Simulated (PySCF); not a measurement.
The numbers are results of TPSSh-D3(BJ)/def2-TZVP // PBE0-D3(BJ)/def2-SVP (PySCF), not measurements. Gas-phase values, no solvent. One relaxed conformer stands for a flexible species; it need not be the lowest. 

Reference species (SMILES): `C[O][Sn]([Cl])([O]C)[O]C` (neutral, multiplicity 1).

```
Property                   Value
----------------------  --------
S1 oscillator strength     0.010
HOMO                    -7.39 eV
```

Changed species: `C[O][Sn]([Cl])([Cl])[Cl]` (1 of 4 Cl replaced by OCH3; the reference has 3 of 4 Cl replaced by OCH3).

Problem. What does the change do to the S1 oscillator strength and HOMO?

Solution. the S1 oscillator strength hardly moves; the HOMO falls by 0.48 eV, to -7.87 eV.
